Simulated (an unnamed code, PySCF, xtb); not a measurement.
Energy difference R1 + R2 → P1, each structure at its B3LYP-D3(BJ)/def2-TZVP stationary point, reached from a drawn start (curvature not checked).
R1, C6H6 (SMILES c1ccccc1) (charge 0, multiplicity 1, Z-matrix in Å and degrees):
```
C
H 1 1.0826
C 1 1.3905 2 120.00
H 3 1.0826 1 120.00 2 0.00
C 1 1.3905 2 120.00 3 180.00
H 5 1.0826 1 120.00 2 0.00
C 3 1.3905 4 120.00 1 180.00
H 7 1.0826 3 120.00 4 0.00
C 7 1.3905 8 120.00 3 180.00
H 9 1.0826 7 120.00 8 0.00
C 9 1.3905 10 120.00 7 180.00
H 11 1.0826 9 120.00 10 0.00
```
R2, H2O (SMILES O) (charge 0, multiplicity 1, Z-matrix in Å and degrees):
```
O
H 1 0.9627
H 1 0.9627 2 105.24
```
P1, C6H8O (SMILES O.c1ccccc1) (charge 0, multiplicity 1):
```
atom    x (Å)    y (Å)    z (Å)
----  -------  -------  -------
C     -1.2840   0.5363  -0.5745
C     -0.1772   1.3791  -0.5755
C      1.1068   0.8428  -0.5746
C      1.2840  -0.5363  -0.5745
C      0.1772  -1.3791  -0.5755
C     -1.1068  -0.8428  -0.5746
H     -2.2824   0.9538  -0.5695
H     -0.3151   2.4529  -0.5776
H      1.9676   1.4988  -0.5721
H      2.2824  -0.9538  -0.5695
H      0.3151  -2.4529  -0.5776
H     -1.9676  -1.4988  -0.5721
O      0.0000   0.0000   2.6952
H     -0.0539  -0.7533   2.0964
H      0.0539   0.7533   2.0964
```

```json
[
 {"level": "GFN1-xTB", "reaction energy (meV)": "-75.4", "minus MP2/CBS(aug-cc-pVTZ, aug-cc-pVQZ) + ΔCCSD(T)/aug-cc-pVDZ": "71.1"},
 {"level": "HF/aug-cc-pVDZ", "reaction energy (meV)": "-36.1", "minus MP2/CBS(aug-cc-pVTZ, aug-cc-pVQZ) + ΔCCSD(T)/aug-cc-pVDZ": "110.4"},
 {"level": "HF/aug-cc-pVTZ", "reaction energy (meV)": "-8.5", "minus MP2/CBS(aug-cc-pVTZ, aug-cc-pVQZ) + ΔCCSD(T)/aug-cc-pVDZ": "138.1"},
 {"level": "HF/aug-cc-pVQZ", "reaction energy (meV)": "-4.9", "minus MP2/CBS(aug-cc-pVTZ, aug-cc-pVQZ) + ΔCCSD(T)/aug-cc-pVDZ": "141.7"},
 {"level": "SVWN5/def2-TZVPPD", "reaction energy (meV)": "-207.1", "minus MP2/CBS(aug-cc-pVTZ, aug-cc-pVQZ) + ΔCCSD(T)/aug-cc-pVDZ": "-60.5"},
 {"level": "PBE/def2-TZVPPD", "reaction energy (meV)": "-76.3", "minus MP2/CBS(aug-cc-pVTZ, aug-cc-pVQZ) + ΔCCSD(T)/aug-cc-pVDZ": "70.2"},
 {"level": "PBE-D4/def2-TZVPPD", "reaction energy (meV)": "-139.7", "minus MP2/CBS(aug-cc-pVTZ, aug-cc-pVQZ) + ΔCCSD(T)/aug-cc-pVDZ": "6.9"},
 {"level": "BLYP-D3(BJ)/def2-TZVPPD", "reaction energy (meV)": "-135.1", "minus MP2/CBS(aug-cc-pVTZ, aug-cc-pVQZ) + ΔCCSD(T)/aug-cc-pVDZ": "11.4"},
 {"level": "BLYP-D4/def2-TZVPPD", "reaction energy (meV)": "-114.9", "minus MP2/CBS(aug-cc-pVTZ, aug-cc-pVQZ) + ΔCCSD(T)/aug-cc-pVDZ": "31.6"},
 {"level": "revPBE/def2-TZVPPD", "reaction energy (meV)": "3.5", "minus MP2/CBS(aug-cc-pVTZ, aug-cc-pVQZ) + ΔCCSD(T)/aug-cc-pVDZ": "150.0"},
 {"level": "revPBE-D3(BJ)/def2-TZVPPD", "reaction energy (meV)": "-146.2", "minus MP2/CBS(aug-cc-pVTZ, aug-cc-pVQZ) + ΔCCSD(T)/aug-cc-pVDZ": "0.4"},
 {"level": "revPBE-D4/def2-TZVPPD", "reaction energy (meV)": "-120.2", "minus MP2/CBS(aug-cc-pVTZ, aug-cc-pVQZ) + ΔCCSD(T)/aug-cc-pVDZ": "26.4"},
 {"level": "r2SCAN/def2-TZVPPD", "reaction energy (meV)": "-132.6", "minus MP2/CBS(aug-cc-pVTZ, aug-cc-pVQZ) + ΔCCSD(T)/aug-cc-pVDZ": "13.9"},
 {"level": "r2SCAN-D3(BJ)/def2-TZVPPD", "reaction energy (meV)": "-160.9", "minus MP2/CBS(aug-cc-pVTZ, aug-cc-pVQZ) + ΔCCSD(T)/aug-cc-pVDZ": "-14.3"},
 {"level": "r2SCAN-D4/def2-TZVPPD", "reaction energy (meV)": "-155.8", "minus MP2/CBS(aug-cc-pVTZ, aug-cc-pVQZ) + ΔCCSD(T)/aug-cc-pVDZ": "-9.3"},
 {"level": "B97M-V/def2-TZVPPD", "reaction energy (meV)": "-139.5", "minus MP2/CBS(aug-cc-pVTZ, aug-cc-pVQZ) + ΔCCSD(T)/aug-cc-pVDZ": "7.1"},
 {"level": "B3LYP/def2-TZVPPD", "reaction energy (meV)": "-32.2", "minus MP2/CBS(aug-cc-pVTZ, aug-cc-pVQZ) + ΔCCSD(T)/aug-cc-pVDZ": "114.3"},
 {"level": "B3LYP-D4/def2-TZVPPD", "reaction energy (meV)": "-125.9", "minus MP2/CBS(aug-cc-pVTZ, aug-cc-pVQZ) + ΔCCSD(T)/aug-cc-pVDZ": "20.7"},
 {"level": "PBE0/def2-TZVPPD", "reaction energy (meV)": "-81.5", "minus MP2/CBS(aug-cc-pVTZ, aug-cc-pVQZ) + ΔCCSD(T)/aug-cc-pVDZ": "65.0"},
 {"level": "PBE0-D3(BJ)/def2-TZVPPD", "reaction energy (meV)": "-149.5", "minus MP2/CBS(aug-cc-pVTZ, aug-cc-pVQZ) + ΔCCSD(T)/aug-cc-pVDZ": "-2.9"},
 {"level": "PBE0-D4/def2-TZVPPD", "reaction energy (meV)": "-140.0", "minus MP2/CBS(aug-cc-pVTZ, aug-cc-pVQZ) + ΔCCSD(T)/aug-cc-pVDZ": "6.5"},
 {"level": "BHLYP-D3(BJ)/def2-TZVPPD", "reaction energy (meV)": "-145.7", "minus MP2/CBS(aug-cc-pVTZ, aug-cc-pVQZ) + ΔCCSD(T)/aug-cc-pVDZ": "0.8"},
 {"level": "BHLYP-D4/def2-TZVPPD", "reaction energy (meV)": "-132.2", "minus MP2/CBS(aug-cc-pVTZ, aug-cc-pVQZ) + ΔCCSD(T)/aug-cc-pVDZ": "14.3"},
 {"level": "M06-2X/def2-TZVPPD", "reaction energy (meV)": "-164.2", "minus MP2/CBS(aug-cc-pVTZ, aug-cc-pVQZ) + ΔCCSD(T)/aug-cc-pVDZ": "-17.6"},
 {"level": "CAM-B3LYP/def2-TZVPPD", "reaction energy (meV)": "-72.6", "minus MP2/CBS(aug-cc-pVTZ, aug-cc-pVQZ) + ΔCCSD(T)/aug-cc-pVDZ": "73.9"},
 {"level": "CAM-B3LYP-D3(BJ)/def2-TZVPPD", "reaction energy (meV)": "-136.9", "minus MP2/CBS(aug-cc-pVTZ, aug-cc-pVQZ) + ΔCCSD(T)/aug-cc-pVDZ": "9.6"},
 {"level": "CAM-B3LYP-D4/def2-TZVPPD", "reaction energy (meV)": "-133.5", "minus MP2/CBS(aug-cc-pVTZ, aug-cc-pVQZ) + ΔCCSD(T)/aug-cc-pVDZ": "13.1"},
 {"level": "wB97M-V/def2-TZVPPD", "reaction energy (meV)": "-143.9", "minus MP2/CBS(aug-cc-pVTZ, aug-cc-pVQZ) + ΔCCSD(T)/aug-cc-pVDZ": "2.6"},
 {"level": "B2PLYP/def2-TZVPPD", "reaction energy (meV)": "-85.2", "minus MP2/CBS(aug-cc-pVTZ, aug-cc-pVQZ) + ΔCCSD(T)/aug-cc-pVDZ": "61.4"},
 {"level": "B2PLYP-D3(BJ)/def2-TZVPPD", "reaction energy (meV)": "-139.6", "minus MP2/CBS(aug-cc-pVTZ, aug-cc-pVQZ) + ΔCCSD(T)/aug-cc-pVDZ": "6.9"},
 {"level": "B2PLYP-D4/def2-TZVPPD", "reaction energy (meV)": "-132.3", "minus MP2/CBS(aug-cc-pVTZ, aug-cc-pVQZ) + ΔCCSD(T)/aug-cc-pVDZ": "14.3"},
 {"level": "MP2/aug-cc-pVDZ", "reaction energy (meV)": "-201.5", "minus MP2/CBS(aug-cc-pVTZ, aug-cc-pVQZ) + ΔCCSD(T)/aug-cc-pVDZ": "-55.0"},
 {"level": "MP2/aug-cc-pVTZ", "reaction energy (meV)": "-174.7", "minus MP2/CBS(aug-cc-pVTZ, aug-cc-pVQZ) + ΔCCSD(T)/aug-cc-pVDZ": "-28.1"},
 {"level": "MP2/aug-cc-pVQZ", "reaction energy (meV)": "-160.2", "minus MP2/CBS(aug-cc-pVTZ, aug-cc-pVQZ) + ΔCCSD(T)/aug-cc-pVDZ": "-13.7"},
 {"level": "SCS-MP2/aug-cc-pVDZ", "reaction energy (meV)": "-172.0", "minus MP2/CBS(aug-cc-pVTZ, aug-cc-pVQZ) + ΔCCSD(T)/aug-cc-pVDZ": "-25.4"},
 {"level": "SCS-MP2/aug-cc-pVTZ", "reaction energy (meV)": "-143.7", "minus MP2/CBS(aug-cc-pVTZ, aug-cc-pVQZ) + ΔCCSD(T)/aug-cc-pVDZ": "2.8"},
 {"level": "SCS-MP2/aug-cc-pVQZ", "reaction energy (meV)": "-128.1", "minus MP2/CBS(aug-cc-pVTZ, aug-cc-pVQZ) + ΔCCSD(T)/aug-cc-pVDZ": "18.4"},
 {"level": "CCSD/aug-cc-pVDZ", "reaction energy (meV)": "-168.1", "minus MP2/CBS(aug-cc-pVTZ, aug-cc-pVQZ) + ΔCCSD(T)/aug-cc-pVDZ": "-21.6"},
 {"level": "CCSD(T)/aug-cc-pVDZ", "reaction energy (meV)": "-195.8", "minus MP2/CBS(aug-cc-pVTZ, aug-cc-pVQZ) + ΔCCSD(T)/aug-cc-pVDZ": "-49.2"},
 {"level": "MP2/CBS(aug-cc-pVTZ, aug-cc-pVQZ) + ΔCCSD(T)/aug-cc-pVDZ", "reaction energy (meV)": "-146.5", "minus MP2/CBS(aug-cc-pVTZ, aug-cc-pVQZ) + ΔCCSD(T)/aug-cc-pVDZ": "0.0"}
]
```

 The comparison column counts from a level with limits of its own.

P less R. No zero-point or thermal terms. One arrangement of each flexible species, with no search for the lowest. No counterpoise correction.

Frozen-core correlation throughout. CBS(a, b) extrapolates the correlation energy as X⁻³ and adds the Hartree–Fock energy of set b.

Run with the unnamed code (Gaussian orbitals); PySCF for M06-2X and the D3/D4 terms; xtb for the GFN methods. Each number belongs to the level named beside it.

The unnamed code is an electronic-structure program.
